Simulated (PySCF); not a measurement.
Job file and geometry (Å, from PBE0-D3(BJ)/def2-SVP) of an NMR shielding run on `FC(F)=[C](F)[GeH]1[CH2]C=C[CH2]1`, C$_{6}$H$_{7}$F$_{3}$Ge, PySCF 2.14.0, density-fitted response routines, GIAO wB97X-D/pcSseg-1 NMR shielding, non-relativistic, gas phase; density fitting, a coarse starting grid and PySCF grid level 2 are the driver's defaults:

```
$ OMP_NUM_THREADS=1 python probes_run.py task.json out

{"job": {"kind": "nmr", "xc": "wB97X-D", "basis": "pcSseg-1", "pop": false}, "charge": 0, "multiplicity": 1}
F      1.509191    -0.955901     1.558523
C      2.349963    -0.892723     0.549354
F      3.535996    -1.330794     0.879815
C      1.987903    -0.429002    -0.648608
F      2.918800    -0.403598    -1.615706
Ge     0.190632     0.218832    -1.058260
C     -0.393169     1.636751     0.175109
C     -1.509348     0.969425     0.929478
C     -1.886944    -0.281241     0.625168
C     -1.206099    -1.039892    -0.479812
H      0.207312     0.577990    -2.550762
H      0.423311     1.956678     0.843440
H     -0.734928     2.540149    -0.357129
H     -2.011443     1.516889     1.735189
H     -2.698996    -0.763015     1.181366
H     -1.903209    -1.289108    -1.297418
H     -0.781335    -1.994477    -0.128309
```

**Question.** Write the output of this run.

**Answer.** 
```
coarse grid: 71704 points
cycle   1  E = -2608.7908610033  dE =  1.074e+00  |g| = 1.150e+00  |ddm| = 3.941e+00
cycle   2  E = -2608.7724605613  dE =  1.840e-02  |g| = 1.213e+00  |ddm| = 1.204e+00
cycle   3  E = -2608.9549916219  dE = -1.825e-01  |g| = 1.161e-01  |ddm| = 6.693e-01
cycle   4  E = -2608.9567511282  dE = -1.760e-03  |g| = 5.308e-02  |ddm| = 8.560e-02
cycle   5  E = -2608.9571011967  dE = -3.501e-04  |g| = 8.348e-03  |ddm| = 3.760e-02
cycle   6  E = -2608.9571163942  dE = -1.520e-05  |g| = 2.624e-03  |ddm| = 1.268e-02
cycle   7  E = -2608.9571181776  dE = -1.783e-06  |g| = 9.880e-04  |ddm| = 4.263e-03
final grid: 152704 points
cycle   8  E = -2608.9561043021  dE = -1.750e-06  |g| = 1.243e-03  |ddm| = 3.568e-03
cycle   9  E = -2608.9561042590  dE =  4.312e-08  |g| = 1.471e-03  |ddm| = 1.530e-03
cycle  10  E = -2608.9561045618  dE = -3.028e-07  |g| = 6.750e-05  |ddm| = 7.339e-04
cycle  11  E = -2608.9561045646  dE = -2.774e-09  |g| = 3.031e-05  |ddm| = 1.811e-04
cycle  12  E = -2608.9561045650  dE = -3.893e-10  |g| = 1.606e-05  |ddm| = 5.765e-05
converged SCF energy = -2608.9561045650

GIAO shielding tensors (ppm)
atom      isotropic    diamagn.    paramagn.     s11        s22        s33       span
  0 F      302.145     478.291    -176.146    271.174    303.871    331.391     60.217
  1 C       13.658     249.545    -235.887    -72.852     55.816     58.010    130.862
  2 F      265.769     467.803    -202.034    215.549    284.379    297.380     81.831
  3 C       47.440     258.602    -211.162     14.089     48.686     79.544     65.455
  4 F      382.430     469.993     -87.563    293.255    399.571    454.463    161.208
  5 Ge    1384.145    2754.860   -1370.714   1309.304   1384.088   1459.044    149.740
  6 C      166.393     252.930     -86.536    155.449    159.184    184.547     29.099
  7 C       43.971     255.423    -211.452    -68.888     61.351    139.450    208.338
  8 C       43.911     255.401    -211.490    -68.923     61.097    139.559    208.482
  9 C      166.968     252.860     -85.893    156.272    159.065    185.566     29.294
 10 H       26.568      28.673      -2.105     20.278     21.393     38.033     17.755
 11 H       29.774      31.297      -1.522     25.023     27.765     36.536     11.513
 12 H       29.554      29.686      -0.132     24.454     26.677     37.532     13.077
 13 H       25.294      29.634      -4.340     22.651     25.910     27.320      4.669
 14 H       25.299      29.650      -4.351     22.670     25.935     27.292      4.622
 15 H       29.579      29.710      -0.131     24.451     26.670     37.617     13.165
 16 H       29.754      31.345      -1.591     24.998     27.821     36.444     11.445
```

**Question.** Turn these shieldings into chemical shifts. Shifts are taken against calculated references (same method and geometry level): 19F (σ = 187.16 ppm) vs CFCl3; 13C (σ = 184.54 ppm), 1H (σ = 31.38 ppm) vs TMS; GeMe4 for 73Ge (σ = 1329.87 ppm).

**Answer.** Averaging equivalent atoms: F 2: -78.6; F 0: -115.0; F 4: -195.3; C 1: 170.9; C 7/8: 140.6; C 3: 137.1; C 6/9: 17.9; Ge 5: -54; H 13/14: 6.08; H 10: 4.81; H 12/15: 1.81; H 11/16: 1.62 ppm. Unscaled 19F shifts against computed CFCl3 carry errors that often reach 10 to 50 ppm.

Relativistic effects, spin–orbit coupling among them, are left out; they matter for Ge and for the light atoms bonded to it.

Size and cost of the density-fitted run: 229 basis functions, 51 s wall time on 1 thread of an Arm Neoverse V2, shared host; peak memory 1.3 GiB.
